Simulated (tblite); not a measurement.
Species: C7H14BNS.
SMILES with atom numbers: `[CH3:1][B:2]([CH2:3][C:4]([CH3:5])=[S:6])[N:7]=[C:8]([CH3:9])[CH3:10]` (hydrogens: H11, H12, H13 on C1; H14, H15 on C3; H16, H17, H18 on C5; H19, H20, H21 on C9; H22, H23, H24 on C10)

Computed with GFN2-xTB (tblite), gas phase: L-BFGS steps from a force-field or distance-geometry start until the largest atomic force falls under 0.01 eV/Å.

Step 124: E = -803.6220 eV
```
atom  x, y, z in Å  |  force x, y, z in eV/Å
C1     -0.4114   -2.5778   -0.9975    0.016   0.011  -0.002
B2     -0.5474   -1.1258   -0.3630   -0.022  -0.002  -0.028
C3     -2.0091   -0.7239    0.2223   -0.020   0.021   0.024
C4     -1.9124    0.3150    1.2567    0.024   0.037   0.004
C5     -1.9163    1.7329    0.7953   -0.010   0.038  -0.019
S6     -1.7673   -0.0437    2.8421    0.022  -0.010   0.022
N7      0.4813   -0.2643   -0.3528   -0.011  -0.013  -0.015
C8      1.5300    0.3879   -0.1713   -0.050  -0.001   0.008
C9      2.0417    1.3603   -1.1947   -0.028  -0.010   0.036
C10     2.3453    0.2183    1.0749   -0.003  -0.003  -0.013
H11     0.5232   -2.7145   -1.5318    0.035  -0.037  -0.027
H12    -0.4543   -3.3225   -0.2059    0.009  -0.038  -0.017
H13    -1.2287   -2.7927   -1.6824    0.018  -0.002   0.011
H14    -2.6127   -0.3766   -0.6170   -0.027   0.015  -0.027
H15    -2.4605   -1.6257    0.6327    0.004  -0.019   0.003
H16    -1.5126    2.3958    1.5571   -0.004  -0.006  -0.011
H17    -2.9463    2.0322    0.5923   -0.013   0.026   0.004
H18    -1.3538    1.8364   -0.1314    0.030   0.003   0.020
H19     1.2523    1.6270   -1.8923    0.033  -0.012  -0.038
H20     2.4266    2.2566   -0.7145   -0.024   0.014   0.007
H21     2.8615    0.9031   -1.7496   -0.040  -0.007   0.015
H22     1.7931   -0.3752    1.7978    0.029  -0.022   0.030
H23     2.5880    1.1850    1.5089   -0.002   0.020   0.004
H24     3.2777   -0.2880    0.8322    0.033  -0.006   0.009
```

Step 125: E = -803.6231 eV
```
atom  x, y, z in Å  |  force x, y, z in eV/Å
C1     -0.4117   -2.5796   -0.9944    0.016  -0.007  -0.001
B2     -0.5474   -1.1288   -0.3582   -0.042   0.003  -0.032
C3     -2.0104   -0.7228    0.2233   -0.025   0.010   0.009
C4     -1.9156    0.3174    1.2565    0.041   0.003  -0.018
C5     -1.9099    1.7329    0.7903   -0.013   0.048  -0.025
S6     -1.7763   -0.0388    2.8425    0.018  -0.011   0.039
N7      0.4812   -0.2677   -0.3492   -0.002   0.000  -0.016
C8      1.5297    0.3854   -0.1704   -0.045  -0.018   0.017
C9      2.0340    1.3650   -1.1895   -0.041  -0.014   0.023
C10     2.3509    0.2129    1.0710   -0.003   0.006   0.005
H11     0.5225   -2.7181   -1.5297    0.027  -0.027  -0.019
H12    -0.4552   -3.3255   -0.2037    0.008  -0.034  -0.021
H13    -1.2295   -2.7924   -1.6791    0.013  -0.007   0.006
H14    -2.6095   -0.3746   -0.6193   -0.019   0.016  -0.023
H15    -2.4677   -1.6225    0.6312    0.009  -0.026   0.011
H16    -1.5054    2.3944    1.5514    0.001   0.024   0.013
H17    -2.9370    2.0368    0.5816   -0.019   0.033   0.002
H18    -1.3417    1.8307   -0.1333    0.030   0.000   0.009
H19     1.2432    1.6193   -1.8897    0.027   0.010  -0.046
H20     2.4034    2.2649   -0.7048   -0.029   0.032   0.007
H21     2.8628    0.9240   -1.7428   -0.025  -0.029   0.015
H22     1.8053   -0.3873    1.7936    0.034  -0.027   0.023
H23     2.5862    1.1797    1.5094    0.013   0.011   0.004
H24     3.2861   -0.2856    0.8211    0.024   0.005   0.018
```

Step 126: E = -803.6242 eV
```
atom  x, y, z in Å  |  force x, y, z in eV/Å
C1     -0.4123   -2.5828   -0.9913    0.013  -0.022  -0.009
B2     -0.5473   -1.1326   -0.3547   -0.058   0.001  -0.027
C3     -2.0113   -0.7205    0.2227   -0.027  -0.014   0.000
C4     -1.9177    0.3208    1.2553    0.046  -0.033  -0.031
C5     -1.9045    1.7343    0.7852   -0.001   0.045  -0.016
S6     -1.7837   -0.0342    2.8420    0.014  -0.006   0.038
N7      0.4823   -0.2737   -0.3448    0.012   0.021  -0.013
C8      1.5296    0.3819   -0.1684   -0.039  -0.028   0.025
C9      2.0243    1.3696   -1.1834   -0.042  -0.019   0.005
C10     2.3579    0.2078    1.0677    0.002   0.006   0.021
H11     0.5215   -2.7239   -1.5277    0.011  -0.017  -0.007
H12    -0.4572   -3.3295   -0.2011    0.010  -0.029  -0.022
H13    -1.2312   -2.7934   -1.6751    0.012  -0.014   0.000
H14    -2.6048   -0.3705   -0.6236   -0.014   0.012  -0.014
H15    -2.4745   -1.6193    0.6278    0.019  -0.006   0.011
H16    -1.4988    2.3937    1.5466   -0.001   0.047   0.026
H17    -2.9290    2.0429    0.5715   -0.017   0.035  -0.002
H18    -1.3298    1.8266   -0.1348    0.022   0.003  -0.001
H19     1.2329    1.6105   -1.8867    0.010   0.032  -0.055
H20     2.3768    2.2738   -0.6949   -0.031   0.045   0.009
H21     2.8623    0.9458   -1.7355   -0.008  -0.048   0.020
H22     1.8207   -0.4001    1.7902    0.035  -0.031   0.017
H23     2.5857    1.1746    1.5108    0.024   0.003   0.000
H24     3.2962   -0.2819    0.8102    0.008   0.018   0.025
```

Problem. Estimate the geometry and energy of step 127. (The exact step hangs on the optimiser's Hessian estimate; all steps are aligned on step 126, rigid shifts and turns removed.)

Solution. E = -803.6256 eV, largest force 0.080 eV/Å
```
atom  x, y, z in Å  |  force x, y, z in eV/Å
C1     -0.4135   -2.5886   -0.9877    0.002  -0.033  -0.013
B2     -0.5470   -1.1380   -0.3522   -0.048   0.000  -0.015
C3     -2.0114   -0.7166    0.2202   -0.030  -0.029  -0.025
C4     -1.9185    0.3253    1.2525    0.040  -0.061  -0.028
C5     -1.9006    1.7383    0.7800    0.005   0.022   0.009
S6     -1.7881   -0.0298    2.8400    0.009   0.005   0.012
N7      0.4860   -0.2837   -0.3392    0.006   0.032  -0.001
C8      1.5303    0.3768   -0.1645   -0.024  -0.024   0.029
C9      2.0118    1.3738   -1.1760   -0.042  -0.008  -0.017
C10     2.3677    0.2025    1.0653    0.001   0.002   0.031
H11     0.5197   -2.7333   -1.5251   -0.002  -0.007   0.004
H12    -0.4613   -3.3363   -0.1985    0.015  -0.019  -0.020
H13    -1.2337   -2.7963   -1.6703    0.006  -0.022  -0.016
H14    -2.5968   -0.3624   -0.6312   -0.007   0.001   0.008
H15    -2.4820   -1.6143    0.6206    0.023   0.016   0.013
H16    -1.4948    2.3942    1.5435   -0.001   0.072   0.034
H17    -2.9229    2.0516    0.5615   -0.002   0.027  -0.005
H18    -1.3185    1.8257   -0.1355    0.015   0.011  -0.016
H19     1.2199    1.5979   -1.8838   -0.005   0.045  -0.057
H20     2.3428    2.2850   -0.6854   -0.036   0.042   0.012
H21     2.8605    0.9706   -1.7261    0.012  -0.065   0.026
H22     1.8421   -0.4162    1.7873    0.037  -0.029   0.009
H23     2.5866    1.1690    1.5143    0.029  -0.007  -0.006
H24     3.3100   -0.2754    0.7981   -0.005   0.030   0.032
```

The energy changes by -0.0014 eV. The first-order estimate −F·Δx gives -0.0019 eV and the mean of the old and new forces, exact on a quadratic surface, -0.0014 eV. The step makes an angle of 83° with the force vector and moves no atom by more than 0.037 Å.

What follows is the cost of the whole relaxation. The run took 3.7 s wall on one thread, Arm Neoverse N1 (aarch64), on a shared host.
